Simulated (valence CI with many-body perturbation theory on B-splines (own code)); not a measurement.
Results of a calculation; reference values are marked as such.
**Sensitivity of CI+MBPT for Fl81+**

Level of theory: valence CI with perturbative core correlation (CI+MBPT): five valence electrons over a frozen Dirac-Fock core [Ar] 3d10, radial functions for each j: 6 s, 6 p, 5 d, 3 f, 1 g, with the one-electron correlation potential Σ1, the two-electron term Σ2, the three-electron term Σ3, Breit, model QED; selected CI, second order for the rest, scaled by the run's own slope (own B-spline code, finite nucleus).

The last digits are not significant, and no measured levels were compared; by estimate large intervals hold to a few tenths of a per cent, small ones and those within an open d or f shell to about a per cent. Among the levels kept, up to 500 cm⁻¹ of a level comes from second order outside the variational space, and about a tenth of that is noise between levels of different J, which matters for small intervals. The start configuration was taken from a lighter ion of the sequence.

The reference run has the lowest level (4s^2 4p1/2^2 4p3/2) J=3/2 and an ionisation energy of 6914.51 eV. Its largest variational space holds 10000 state functions.

Levels are named by their leading jj configuration (3d3/2^4 stands for four electrons in 3d with j = 3/2), which in mixed levels can hold well under half, so a name can repeat and another be missing. Letters in brackets count levels of one name in rising energy.

Changed runs:
A. correlating orbitals by l 3 3 3 2 1 → 5 2 2 4 0
B. QED terms on → off; logarithmic knot step 0.27 → 0.2
C. natural orbitals for correlation on → off
D. Davidson iteration limit 60 → 3 (bad on purpose)

Excitation energies of the reference run in cm⁻¹, and shifts in cm⁻¹:

```
                             Level  Reference      A       B      C  D
        (4s^2 4p1/2^2 4d3/2) J=3/2    2476980   +625  +17948    -92  0
        (4s^2 4p1/2^2 4d5/2) J=5/2    4089120   +725  +15094   -265  0
        (4s^2 4p1/2^2 4f5/2) J=5/2    6713680  +2959  +19168   -664  0
        (4s^2 4p1/2^2 4f7/2) J=7/2    7236070  +3091  +17529   -789  0
        (4s^2 4p1/2 4p3/2^2) J=3/2    8436900   -379    +271  -1262  0
        (4s^2 4p1/2 4p3/2^2) J=5/2    8508220    -21    +307  -1091  0
        (4s^2 4p1/2 4p3/2^2) J=1/2    8611850    +38    +324   -838  0
        (4s 4p1/2^2 4p3/2^2) J=5/2   10197600    +69  +49746  -1482  0
        (4s 4p1/2^2 4p3/2^2) J=1/2   10423600   +380  +48818  -1051  0
        (4s 4p1/2^2 4p3/2^2) J=3/2   10434700   +338  +47156  -1184  0
(4s^2 4p1/2 4p3/2 4d3/2) J=5/2 [a]   10890700    +56  +18359  -1450  0
(4s^2 4p1/2 4p3/2 4d3/2) J=3/2 [a]   10907500    +46  +18750  -1505  0
            Ionisation energy (eV)    6914.51  -0.11   +1.90  -0.35  0
```

Run D: The Davidson iterations stopped at their limit.

Run times: 5 timed runs behind this (1 unconverged or failed) lasted 28 to 35 s of wall time each (median 29 s), on one thread of Arm Neoverse V2. The hosts were shared with other jobs.
